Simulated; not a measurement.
Rn LXXXIII, 4 electrons, occupied as [He] 2s2. All-electron calculation, Dirac Kohn-Sham, BLYP, spin-unpolarised, spherical densities, finite nucleus; Fermi nuclear charge, rms radius 5.6915 fm. Program: a radial shooting solver on a logarithmic mesh with Libxc functionals.

Radial electron density D(r) = 4 pi r^2 rho(r):

```
   r/bohr * D(r) (the largest magnitude, 115, reaches the edge; | marks zero)
 0.001124 |        *
 0.001351 |          *
 0.001624 |             *
 0.001967 |                 *
 0.002365 |                     *
 0.002842 |                          *
 0.003444 |                                *
  0.00414 |                                      *
 0.004976 |                                            *
 0.006029 |                                                 *
 0.007247 |                                                     *
 0.008711 |                                                      *
  0.01056 |                                                    *
  0.01269 |                                               *
  0.01525 |                                       *
  0.01848 |                              *
  0.02221 |                     *
   0.0267 |                *
  0.03235 |              *
  0.03889 |               *
  0.04674 |                *
  0.05664 |                *
  0.06808 |            *
  0.08183 |        *
  0.09915 |   *
   0.1192 |*
   0.1433 *
   0.1736 *
   0.2086 *
```

D(r) has 2 maxima, at r = 0.00864, 0.0502 bohr, and minima at 0.0326 bohr, inside which lie 2.13 electrons.

The run behind this took 0.02 s of wall time on one thread (processor not recorded).
